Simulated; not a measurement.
Results of a calculation; reference values are marked as such.
Hf I, configuration [Xe] 4f14 5d2 6s2.

Code: a radial shooting solver on a logarithmic mesh with Libxc functionals. Model: Dirac Kohn-Sham, BLYP, spin-unpolarised, spherical densities, finite nucleus; open shells fill j = l - 1/2 first; Fermi nuclear charge, rms radius 5.347 fm.

Energy parts (eV):
part                       energy
total                  -410798.28
kinetic                 459357.31
electron-nucleus      -1022915.64
Hartree                 161211.84
exchange-correlation     -8451.78

Orbitals (lengths in bohr, moments of r in powers of bohr):
| orbital | occ. | eigenvalue (eV) | <1/r> | <r> |
|---|---|---|---|---|
| 1s1/2 | 2 | -65184.65 | 83.78 | 0.01899 |
| 2s1/2 | 2 | -11140.92 | 20.31 | 0.07978 |
| 2p1/2 | 2 | -10643.01 | 20.28 | 0.06612 |
| 2p3/2 | 4 | -9450.833 | 17.23 | 0.07384 |
| 3s1/2 | 2 | -2537.765 | 7.450 | 0.2082 |
| 3p1/2 | 2 | -2316.471 | 7.367 | 0.1981 |
| 3p3/2 | 4 | -2061.008 | 6.580 | 0.2125 |
| 3d3/2 | 4 | -1685.463 | 6.472 | 0.1863 |
| 3d5/2 | 6 | -1629.738 | 6.284 | 0.1908 |
| 4s1/2 | 2 | -510.6039 | 3.124 | 0.4682 |
| 4p1/2 | 2 | -419.8689 | 3.014 | 0.4745 |
| 4p3/2 | 4 | -361.3623 | 2.739 | 0.5075 |
| 4d3/2 | 4 | -212.0370 | 2.520 | 0.5285 |
| 4d5/2 | 6 | -201.3233 | 2.453 | 0.5401 |
| 5s1/2 | 2 | -66.3527 | 1.181 | 1.136 |
| 5p1/2 | 2 | -40.6862 | 1.046 | 1.268 |
| 5p3/2 | 4 | -32.9216 | 0.9486 | 1.380 |
| 4f5/2 | 6 | -17.2146 | 1.933 | 0.6713 |
| 4f7/2 | 8 | -15.4708 | 1.902 | 0.6843 |
| 6s1/2 | 2 | -4.9016 | 0.3653 | 3.468 |
| 5d3/2 | 2 | -2.6877 | 0.5488 | 2.468 |
| 5d5/2 | 0 | -2.2499 | 0.5208 | 2.611 |
| 6p1/2 | 0 | -1.5201 | 0.2581 | 4.912 |
| 6p3/2 | 0 | -1.1560 | 0.2310 | 5.478 |

The highest occupied level is 5d3/2 at -2.688 eV. For comparison, the ionisation energy in NIST's Atomic Spectra Database is 6.825 eV (measured). In exact Kohn-Sham theory the highest level is minus the ionisation energy, but local and semilocal functionals leave it too shallow, through self-interaction and a potential that decays too fast; potentials with the right tail come closer.

Beside tabulated values, note that spin-unpolarised runs miss the spin-polarisation part of the exchange energy of open shells.

The run behind this took 0.2 s (wall time) on one thread (processor not recorded).
